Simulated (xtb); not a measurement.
xtb input (GFN1-xTB):

```bash
xtb mol.xyz --gfn 1 --sp --chrg 0 --uhf 1
```
mol.xyz:
```
17

C      2.48900566    -0.45651242    -0.43119178
C      1.56055818    -0.30381862     0.75322182
C      0.27686225    -0.06345365     0.68936152
C     -0.80659468     0.15520372    -0.28291522
C     -1.41873462     1.55547360    -0.13536139
C     -1.88287635    -0.93469919    -0.17816510
H      1.95947863    -0.34156385    -1.37658166
H      3.28736959     0.28932043    -0.39334320
H      2.96492195    -1.44064757    -0.42307971
H      2.02924983    -0.40798632     1.73108604
H     -0.36060379     0.08937279    -1.28919728
H     -2.18877892     1.71600346    -0.89253875
H     -1.87772269     1.66899859     0.84850994
H     -0.65878391     2.32958581    -0.24506876
H     -2.65435649    -0.78187269    -0.93547487
H     -1.45206622    -1.92646328    -0.31822620
H     -2.35803068    -0.90790797     0.80421536
```

Output:

```
           -------------------------------------------------
          |                Calculation Setup                |
           -------------------------------------------------

           -------------------------------------------------
          |                 G F N 1 - x T B                 |
           -------------------------------------------------

        Reference                      10.1021/acs.jctc.7b00118
      * Hamiltonian:
        H0-scaling (s, p, d)           1.850000    2.250000    2.000000
        zeta-weighting                 0.000000
      * Dispersion:
        s8                             2.400000
        a1                             0.630000
        a2                             5.000000
        s9                             0.000000
      * Repulsion:
        kExp                           1.500000
        rExp                           1.000000
      * Coulomb:
        alpha                          2.000000
        third order                    atomic
        anisotropic                    false
      * Halogen bond correction:
        rad-scale                      1.300000
        damping                        0.440000

          ...................................................
          :                      SETUP                      :
          :.................................................:
          :  # basis functions                  46          :
          :  # atomic orbitals                  46          :
          :  # shells                           34          :
          :  # electrons                        35          :
          :  # halogen bonds                     0          :
          :  max. iterations                   250          :
          :  Hamiltonian                  GFN1-xTB          :
          :  restarted?                      false          :
          :  GBSA solvation                  false          :
          :  PC potential                    false          :
          :  electronic temp.          300.0000000     K    :
          :  accuracy                    1.0000000          :
          :  -> integral cutoff          0.2500000E+02      :
          :  -> integral neglect         0.1000000E-07      :
          :  -> SCF convergence          0.1000000E-05 Eh   :
          :  -> wf. convergence          0.2000000E-04 e    :
          :  Broyden damping             0.4000000          :
          :  net charge                          0          :
          :  unpaired electrons                  1          :
          ...................................................

 iter      E             dE          RMSdq      gap      omega  full diag
   1    -18.7746909 -0.187747E+02  0.817E+00    3.17       0.0  T
   2    -18.7962552 -0.215643E-01  0.496E+00    3.24       1.0  T
   3    -18.7963889 -0.133747E-03  0.541E-01    3.11       1.0  T
   4    -18.7980435 -0.165460E-02  0.145E-01    3.22       1.0  T
   5    -18.7982525 -0.208998E-03  0.133E-02    3.19       1.8  T
   6    -18.7982534 -0.892772E-06  0.258E-03    3.20       9.4  T
   7    -18.7982535 -0.284377E-07  0.521E-04    3.20      46.5  T
   8    -18.7982535 -0.163625E-08  0.755E-05    3.20     321.1  T
   9    -18.7982535 -0.241158E-10  0.344E-05    3.20     704.6  T

   *** convergence criteria satisfied after 9 iterations ***

         #    Occupation            Energy/Eh            Energy/eV
      -------------------------------------------------------------
         1        2.0000           -0.6562990             -17.8588
       ...           ...                  ...                  ...
        12        2.0000           -0.5092740             -13.8581
        13        2.0000           -0.5004069             -13.6168
        14        2.0000           -0.4851871             -13.2026
        15        2.0000           -0.4783105             -13.0155
        16        2.0000           -0.4709650             -12.8156
        17        2.0000           -0.4189920             -11.4014
        18        1.0000           -0.3386520              -9.2152 (HOMO)
        19                         -0.2212357              -6.0201 (LUMO)
        20                         -0.1326021              -3.6083
        21                         -0.1234530              -3.3593
        22                         -0.1193916              -3.2488
        23                         -0.1019508              -2.7742
       ...                                ...                  ...
        46                          0.7106546              19.3379
      -------------------------------------------------------------
                  HL-Gap            0.1174163 Eh            3.1951 eV
             Fermi-level           -0.3293829 Eh           -8.9630 eV

 SCC (total)                   0 d,  0 h,  0 min,  0.014 sec
 SCC setup                      ...        0 min,  0.000 sec (  0.768%)
 Dispersion                     ...        0 min,  0.000 sec (  0.488%)
 classical contributions        ...        0 min,  0.000 sec (  0.246%)
 integral evaluation            ...        0 min,  0.003 sec ( 23.183%)
 iterations                     ...        0 min,  0.003 sec ( 22.470%)
 molecular gradient             ...        0 min,  0.007 sec ( 49.934%)
 printout                       ...        0 min,  0.000 sec (  2.778%)

         :::::::::::::::::::::::::::::::::::::::::::::::::::::
         ::                     SUMMARY                     ::
         :::::::::::::::::::::::::::::::::::::::::::::::::::::
         :: total energy             -18.514100687903 Eh    ::
         :: gradient norm              0.020267637913 Eh/a0 ::
         :: HOMO-LUMO gap              3.195061383377 eV    ::
         ::.................................................::
         :: SCC energy               -18.798253452255 Eh    ::
         :: -> electrostatic           0.001264012024 Eh    ::
         :: repulsion energy           0.290113027671 Eh    ::
         :: dispersion energy         -0.005960263320 Eh    ::
         :: halogen bond corr.         0.000000000000 Eh    ::
         :: add. restraining           0.000000000000 Eh    ::
         :: total charge               0.000000000000 e     ::
         :::::::::::::::::::::::::::::::::::::::::::::::::::::

           -------------------------------------------------
          |                Property Printout                |
           -------------------------------------------------

    * Orbital Energies and Occupations

         #    Occupation            Energy/Eh            Energy/eV
      -------------------------------------------------------------
         1        2.0000           -0.6562990             -17.8588
       ...           ...                  ...                  ...
         6        2.0000           -0.5687842             -15.4774
         7        2.0000           -0.5558894             -15.1265
         8        2.0000           -0.5376041             -14.6290
         9        2.0000           -0.5299308             -14.4202
        10        2.0000           -0.5224333             -14.2161
        11        2.0000           -0.5204027             -14.1609
        12        2.0000           -0.5092740             -13.8581
        13        2.0000           -0.5004069             -13.6168
        14        2.0000           -0.4851871             -13.2026
        15        2.0000           -0.4783105             -13.0155
        16        2.0000           -0.4709650             -12.8156
        17        2.0000           -0.4189920             -11.4014
        18        1.0000           -0.3386520              -9.2152 (HOMO)
        19                         -0.2212357              -6.0201 (LUMO)
        20                         -0.1326021              -3.6083
        21                         -0.1234530              -3.3593
        22                         -0.1193916              -3.2488
        23                         -0.1019508              -2.7742
        24                         -0.0832981              -2.2667
        25                         -0.0706974              -1.9238
        26                         -0.0624953              -1.7006
        27                         -0.0620845              -1.6894
        28                         -0.0467475              -1.2721
        29                         -0.0431997              -1.1755
       ...                                ...                  ...
        46                          0.7106546              19.3379
      -------------------------------------------------------------
                  HL-Gap            0.1174163 Eh            3.1951 eV
             Fermi-level           -0.3293829 Eh           -8.9630 eV

  Mulliken/CM5 charges         n(s)   n(p)   n(d)
     1C    -0.07009 -0.21614   1.008  3.062  0.000
     2C    -0.03466 -0.09361   1.057  2.978  0.000
     3C    -0.09465 -0.10784   1.186  2.909  0.000
     4C     0.02560 -0.04087   1.045  2.930  0.000
     5C    -0.08708 -0.23512   1.011  3.076  0.000
     6C    -0.08708 -0.23512   1.011  3.076  0.000
     7H     0.03007  0.08262   0.970  0.000  0.000
     8H     0.03425  0.08535   0.966  0.000  0.000
     9H     0.03425  0.08535   0.966  0.000  0.000
    10H     0.03166  0.08689   0.968  0.000  0.000
    11H     0.03736  0.09582   0.963  0.000  0.000
    12H     0.02789  0.07965   0.972  0.000  0.000
    13H     0.03080  0.08316   0.969  0.000  0.000
    14H     0.03149  0.08352   0.969  0.000  0.000
    15H     0.02789  0.07965   0.972  0.000  0.000
    16H     0.03149  0.08352   0.969  0.000  0.000
    17H     0.03080  0.08316   0.969  0.000  0.000

Wiberg/Mayer (AO) data.
largest (>0.10) Wiberg bond orders for each atom

 ---------------------------------------------------------------------------
     #   Z sym  total        # sym  WBO       # sym  WBO       # sym  WBO
 ---------------------------------------------------------------------------
     1   6 C    3.990 --     7 H    0.985     9 H    0.975     8 H    0.975
                             2 C    0.965
     2   6 C    3.989 --     3 C    2.010     1 C    0.965    10 H    0.947
     3   6 C    3.326 --     2 C    2.010     4 C    1.067
     4   6 C    3.995 --     3 C    1.067     6 C    0.988     5 C    0.988
                            11 H    0.928
     5   6 C    3.996 --     4 C    0.988    12 H    0.987    13 H    0.987
                            14 H    0.986
     6   6 C    3.996 --     4 C    0.988    15 H    0.987    17 H    0.987
                            16 H    0.986
     7   1 H    1.005 --     1 C    0.985
     8   1 H    1.007 --     1 C    0.975
     9   1 H    1.007 --     1 C    0.975
    10   1 H    1.013 --     2 C    0.947
    11   1 H    1.006 --     4 C    0.928
    12   1 H    1.005 --     5 C    0.987
    13   1 H    1.007 --     5 C    0.987
    14   1 H    1.007 --     5 C    0.986
    15   1 H    1.005 --     6 C    0.987
    16   1 H    1.007 --     6 C    0.986
    17   1 H    1.007 --     6 C    0.987
 ---------------------------------------------------------------------------

Topologies differ in total number of bonds
Writing topology from bond orders to xtbtopo.mol

 dipole moment from electron density (au)
     X       Y       Z
   0.1081  -0.0131  -0.4083  total (Debye):    1.074

           -------------------------------------------------
          | TOTAL ENERGY              -18.514100687903 Eh   |
          | GRADIENT NORM               0.020267637913 Eh/α |
          | HOMO-LUMO GAP               3.195061383377 eV   |
           -------------------------------------------------

------------------------------------------------------------------------
------------------------------------------------------------------------
 total:
Note: The following floating-point exceptions are signalling: IEEE_DENORMAL
normal termination of xtb
 SCF:
```
